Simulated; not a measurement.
The numbers below are computed, except where a source is named.
Ds, 110 electrons, occupied as [Rn] 5f14 6d9 7s1 (a chosen configuration; the ground configuration is not known).

Code: a radial shooting solver on a logarithmic mesh with Libxc functionals. Model: scalar-relativistic Kohn-Sham, SCAN, spin-polarised, spherical densities, finite nucleus; open shells are filled with parallel spins first (spin-orbit coupling, left out, can overturn this in heavy ions); meta-GGA in the generalised Kohn-Sham scheme; Fermi nuclear charge, rms radius 6.05 fm (estimated from 0.836 A^(1/3) + 0.57 fm).

Energy parts (hartree):
total: -44681.0142
kinetic: 58220.4859
electron-nucleus: -118266.7522
Hartree: 16025.5493
exchange-correlation: -660.2972

Orbitals (lengths in bohr, moments of r in powers of bohr; <r^-3> diverges for s and p1/2; r(90%) holds 90 % of the orbital's charge):
| orbital | occ. | eigenvalue (hartree) | <r^-3> | <r> | r(90%) |
|---|---|---|---|---|---|
| 1s up | 1 | -6728.586 | - | 0.01015 | 0.0193 |
| 1s down | 1 | -6728.585 | - | 0.01015 | 0.0193 |
| 2s up | 1 | -1358.977 | - | 0.04260 | 0.0674 |
| 2s down | 1 | -1358.976 | - | 0.04260 | 0.0674 |
| 2p up | 3 | -1034.209 | 106500 | 0.04255 | 0.0700 |
| 2p down | 3 | -1034.208 | 106500 | 0.04255 | 0.0700 |
| 3s up | 1 | -362.8283 | - | 0.1110 | 0.164 |
| 3s down | 1 | -362.8278 | - | 0.1110 | 0.164 |
| 3p up | 3 | -275.7477 | 27830 | 0.1201 | 0.180 |
| 3p down | 3 | -275.7472 | 27830 | 0.1201 | 0.180 |
| 3d up | 5 | -220.6143 | 2503 | 0.1108 | 0.171 |
| 3d down | 5 | -220.6133 | 2503 | 0.1108 | 0.171 |
| 4s up | 1 | -102.6764 | - | 0.2370 | 0.339 |
| 4s down | 1 | -102.6750 | - | 0.2370 | 0.339 |
| 4p up | 3 | -74.43726 | 8014 | 0.2644 | 0.381 |
| 4p down | 3 | -74.43612 | 8014 | 0.2644 | 0.381 |
| 4d up | 5 | -53.35349 | 679.0 | 0.2732 | 0.402 |
| 4d down | 5 | -53.35194 | 679.0 | 0.2732 | 0.402 |
| 4f up | 7 | -33.52465 | 158.8 | 0.2602 | 0.396 |
| 4f down | 7 | -33.52295 | 158.8 | 0.2602 | 0.396 |
| 5s up | 1 | -25.94653 | - | 0.4708 | 0.661 |
| 5s down | 1 | -25.94436 | - | 0.4708 | 0.661 |
| 5p up | 3 | -16.65421 | 2234 | 0.5414 | 0.765 |
| 5p down | 3 | -16.65300 | 2234 | 0.5414 | 0.765 |
| 5d up | 5 | -9.03531 | 167.0 | 0.6124 | 0.882 |
| 5d down | 5 | -9.03328 | 167.1 | 0.6123 | 0.882 |
| 6s up | 1 | -4.31026 | - | 0.9792 | 1.38 |
| 6s down | 1 | -4.29820 | - | 0.9787 | 1.38 |
| 5f up | 7 | -2.06038 | 27.33 | 0.7516 | 1.14 |
| 5f down | 7 | -2.05449 | 27.39 | 0.7506 | 1.14 |
| 6p up | 3 | -1.94112 | 404.3 | 1.235 | 1.77 |
| 6p down | 3 | -1.92473 | 404.8 | 1.235 | 1.77 |
| 7s up | 1 | -0.31312 | - | 2.659 | 3.91 |
| 6d up | 5 | -0.22741 | 14.45 | 1.943 | 3.03 |
| 6d down | 4 | -0.20135 | 14.81 | 1.923 | 2.99 |

The highest occupied level is 6d down at -5.479 eV. Summed over all electrons, <r^2> = 79.19 bohr^2, which gives a Langevin (diamagnetic) susceptibility term of -62.7 x 10^-6 cm^3/mol. The spin density at the nucleus is 1194 e/bohr^3 (1s 3, 2s 1, 3s 3, 4s 5, 5s 7, 6s -29, 7s 1202). Spin moment in Bohr magnetons: 2.

Empty levels of this run are not shown, since the potential may be unsettled where no density lies.

Timing: the run behind this needed 0.32 s of wall time on one thread (processor not recorded).
